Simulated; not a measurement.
Correlation energies from several functionals, in hartree. Species: Lr3+ [Rn] 5f14; Te4+ [Kr] 4d10 5s2. Method: non-relativistic Kohn-Sham, exchange-only LDA, spin-polarised, spherical densities, point nucleus; computed with a radial shooting solver on a logarithmic mesh with Libxc functionals. Every spin shell is full or empty, so the densities are truly spherical. Functionals are evaluated on that one density, not self-consistently.

functional     Lr3+     Te4+
PW92        -10.977  -4.7769
VWN5        -11.020  -4.7978
PZ          -10.992  -4.7761
PBEsol      -7.3594  -2.9910
LYP         -5.6292  -2.5128
P86         -7.3972  -2.9982
AM05        -10.405  -4.4542
OP (B88)    -5.5628  -2.4455
TPSS        -6.6131  -2.6457
SCAN        -6.6775  -2.6398

Timing: of two timed runs behind this, the shorter needed 0.29 s of wall time and the longer 0.48 s, on one thread (processor not recorded).
